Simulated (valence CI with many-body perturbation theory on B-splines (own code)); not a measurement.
**Ds61+: E2, M1 decay**

Method: configuration interaction combined with many-body perturbation theory (CI+MBPT): three valence electrons over a frozen Dirac-Fock core [Kr] 4d10, a basis of 7 s, 7 p, 7 d, 7 f, 4 g, 2 h functions for each j, with the one-electron correlation potential Σ1, the two-electron term Σ2, the three-electron term Σ3, Breit, model QED; selected CI, second order for the rest, scaled by the run's own slope (own B-spline code, finite nucleus).

The last digits are not significant, and no measured levels were compared; by estimate large intervals hold to a few tenths of a per cent, small ones and those within an open d or f shell to about a per cent. The list stops below the first excitations out of the core. Only levels of the ground parity were solved; by the run's estimate the other parity begins above the list, which can be wrong where configurations are misplaced. The start configuration was taken from a lighter ion of the sequence.

Lines 51 to 100 of 120 in falling wavelength, among levels below 2603700 cm⁻¹, chosen from the decays that carry over 1 % of a level's rate. Wavelengths and rates use the calculated energies. Electric multipoles are in the length gauge, E1 and E2 with the static RPA response of the core. Weak lines are less certain than strong ones. Lines between different terms over intervals too small for the method are left out, as are lines whose strength nearly cancels. The highest levels of a list are the least certain. Branching is blank where the lifetime is uncertain.

Levels are named by their leading jj configuration (3d3/2^4 stands for four electrons in 3d with j = 3/2), which in mixed levels can hold well under half, so a name can repeat and another be missing. Letters in brackets count levels of one name in rising energy.

| λ vac (Å) | Upper | Lower | Type | A (s⁻¹) | Branch % |
| --- | --- | --- | --- | --- | --- |
| 313.1 | (4f5/2 4f7/2^2) J=13/2 [b] | (4f5/2^2 4f7/2) J=11/2 [b] | M1 | 1.47e+05 | 42.7 |
| 312.0 | (4f5/2 4f7/2^2) J=7/2 [a] | (4f5/2^2 4f7/2) J=7/2 [a] | M1 | 2.22e+05 | 23.0 |
| 311.3 | (4f5/2 4f7/2^2) J=15/2 | (4f5/2^2 4f7/2) J=13/2 | M1 | 3.08e+05 | 52.8 |
| 310.0 | (4f5/2 4f7/2^2) J=11/2 [a] | (4f5/2^2 4f7/2) J=13/2 | M1 | 4.07e+04 | 6.8 |
| 308.7 | (4f5/2 4f7/2^2) J=7/2 [a] | (4f5/2^2 4f7/2) J=5/2 [a] | M1 | 6.46e+05 | 67.0 |
| 303.2 | (4f7/2^3) J=11/2 | (4f5/2 4f7/2^2) J=9/2 [b] | M1 | 4.45e+05 | 33.7 |
| 300.9 | (4f5/2 4f7/2^2) J=3/2 [a] | (4f5/2^2 4f7/2) J=3/2 [a] | M1 | 7.89e+05 | 80.4 |
| 299.6 | (4f5/2 4f7/2^2) J=7/2 [b] | (4f5/2^2 4f7/2) J=9/2 [b] | M1 | 9.03e+03 | 1.3 |
| 298.1 | (4f5/2 4f7/2^2) J=3/2 [a] | (4f5/2^2 4f7/2) J=5/2 [a] | M1 | 1.14e+05 | 11.6 |
| 295.8 | (4f5/2 4f7/2^2) J=13/2 [a] | (4f5/2^2 4f7/2) J=11/2 [a] | M1 | 1.16e+06 | 90.8 |
| 295.2 | (4f7/2^3) J=9/2 | (4f5/2 4f7/2^2) J=7/2 [a] | M1 | 5.46e+05 | 41.6 |
| 294.5 | (4f5/2 4f7/2^2) J=3/2 [b] | (4f5/2^2 4f7/2) J=3/2 [b] | M1 | 2.47e+05 | 22.7 |
| 293.8 | (4f5/2 4f7/2^2) J=3/2 [b] | (4f5/2^2 4f7/2) J=1/2 | M1 | 5.16e+05 | 47.3 |
| 293.3 | (4f5/2 4f7/2^2) J=3/2 [b] | (4f5/2^2 4f7/2) J=5/2 [b] | M1 | 1.51e+05 | 13.8 |
| 293.0 | (4f5/2 4f7/2^2) J=9/2 [a] | (4f5/2^2 4f7/2) J=9/2 [a] | M1 | 7.00e+05 | 66.6 |
| 292.7 | (4f7/2^3) J=9/2 | (4f5/2 4f7/2^2) J=11/2 [a] | M1 | 1.53e+05 | 11.6 |
| 287.4 | (4f5/2^2 4f7/2) J=9/2 [a] | (4f5/2^3) J=9/2 | M1 | 4.77e+05 | 99.9 |
| 284.8 | (4f5/2 4f7/2^2) J=13/2 [b] | (4f5/2^2 4f7/2) J=15/2 | M1 | 4.74e+04 | 13.8 |
| 283.3 | (4f5/2 4f7/2^2) J=5/2 [b] | (4f5/2^2 4f7/2) J=3/2 [b] | M1 | 2.38e+05 | 18.4 |
| 283.2 | (4f5/2 4f7/2^2) J=11/2 [a] | (4f5/2^2 4f7/2) J=9/2 [a] | M1 | 3.86e+05 | 64.1 |
| 282.8 | (4f7/2^3) J=9/2 | (4f5/2 4f7/2^2) J=9/2 [a] | M1 | 5.34e+05 | 40.7 |
| 282.2 | (4f5/2 4f7/2^2) J=5/2 [b] | (4f5/2^2 4f7/2) J=5/2 [b] | M1 | 5.19e+05 | 40.1 |
| 280.8 | (4f5/2 4f7/2^2) J=7/2 [a] | (4f5/2^2 4f7/2) J=9/2 [a] | M1 | 1.85e+04 | 1.9 |
| 280.5 | (4f5/2 4f7/2^2) J=5/2 [a] | (4f5/2^2 4f7/2) J=7/2 [a] | M1 | 1.73e+05 | 28.3 |
| 280.3 | (4f5/2 4f7/2^2) J=5/2 [a] | (4f5/2^2 4f7/2) J=3/2 [a] | M1 | 2.05e+05 | 33.6 |
| 280.2 | (4f5/2 4f7/2^2) J=9/2 [b] | (4f5/2^2 4f7/2) J=7/2 [a] | M1 | 7.77e+04 | 8.3 |
| 279.1 | (4f7/2^3) J=15/2 | (4f5/2 4f7/2^2) J=13/2 [a] | M1 | 9.07e+05 | 71.2 |
| 277.9 | (4f5/2 4f7/2^2) J=5/2 [a] | (4f5/2^2 4f7/2) J=5/2 [a] | M1 | 7.34e+04 | 12.0 |
| 277.8 | (4f5/2 4f7/2^2) J=17/2 | (4f5/2^2 4f7/2) J=15/2 | M1 | 3.12e+05 | 99.4 |
| 275.8 | (4f5/2^2 4f7/2) J=5/2 [b] | (4f5/2^3) J=3/2 | M1 | 2.04e+05 | 38.9 |
| 275.4 | (4f5/2^2 4f7/2) J=1/2 | (4f5/2^3) J=3/2 | M1 | 3.65e+05 | 99.6 |
| 274.8 | (4f5/2^2 4f7/2) J=3/2 [b] | (4f5/2^3) J=3/2 | M1 | 5.44e+03 | 2.9 |
| 274.1 | (4f5/2 4f7/2^2) J=9/2 [c] | (4f5/2^2 4f7/2) J=9/2 [b] | M1 | 1.40e+05 |  |
| 273.7 | (4f5/2 4f7/2^2) J=5/2 [c] | (4f5/2^2 4f7/2) J=7/2 [c] | M1 | 4.23e+05 | 63.2 |
| 270.9 | (4f7/2^3) J=11/2 | (4f5/2 4f7/2^2) J=11/2 [a] | M1 | 2.14e+05 | 16.2 |
| 269.8 | (4f5/2 4f7/2^2) J=7/2 [b] | (4f5/2^2 4f7/2) J=5/2 [b] | M1 | 5.09e+05 | 70.9 |
| 266.8 | (4f5/2 4f7/2^2) J=5/2 [b] | (4f5/2^2 4f7/2) J=7/2 [b] | M1 | 2.16e+05 | 16.6 |
| 265.3 | (4f5/2 4f7/2^2) J=1/2 | (4f5/2^2 4f7/2) J=3/2 [a] | M1 | 4.02e+04 | 6.6 |
| 264.2 | (4f5/2^2 4f7/2) J=13/2 | (4f5/2^3) J=9/2 | E2 | 4.91e+01 | 1.3 |
| 262.5 | (4f7/2^3) J=11/2 | (4f5/2 4f7/2^2) J=9/2 [a] | M1 | 2.52e+05 | 19.1 |
| 262.5 | (4f5/2 4f7/2^2) J=9/2 [a] | (4f5/2^2 4f7/2) J=11/2 [a] | M1 | 1.07e+05 | 10.1 |
| 261.2 | (4f5/2 4f7/2^2) J=11/2 [b] | (4f5/2^2 4f7/2) J=13/2 | M1 | 4.99e+04 | 9.6 |
| 260.8 | (4f5/2^2 4f7/2) J=7/2 [a] | (4f5/2^3) J=9/2 | M1 | 1.17e+05 | 88.2 |
| 258.6 | (4f5/2 4f7/2^2) J=13/2 [b] | (4f5/2^2 4f7/2) J=13/2 | M1 | 1.44e+05 | 41.8 |
| 255.7 | (4f5/2 4f7/2^2) J=7/2 [b] | (4f5/2^2 4f7/2) J=7/2 [b] | M1 | 6.58e+04 | 9.2 |
| 254.6 | (4f5/2 4f7/2^2) J=11/2 [a] | (4f5/2^2 4f7/2) J=11/2 [a] | M1 | 1.35e+05 | 22.4 |
| 253.3 | (4f5/2 4f7/2^2) J=7/2 [c] | (4f5/2^2 4f7/2) J=9/2 [b] | M1 | 2.81e+05 | 64.6 |
| 251.0 | (4f5/2 4f7/2^2) J=9/2 [c] | (4f5/2^2 4f7/2) J=11/2 [b] | M1 | 1.79e+05 |  |
| 247.9 | (4f5/2 4f7/2^2) J=3/2 [b] | (4f5/2^2 4f7/2) J=5/2 [a] | M1 | 1.72e+05 | 15.7 |
| 241.9 | (4f5/2 4f7/2^2) J=5/2 [b] | (4f5/2^2 4f7/2) J=7/2 [a] | M1 | 1.41e+05 | 10.9 |

The calculation behind this took 54 s of wall time on one thread of Intel Xeon at 2.3 GHz. The host was shared, so the time is rough.
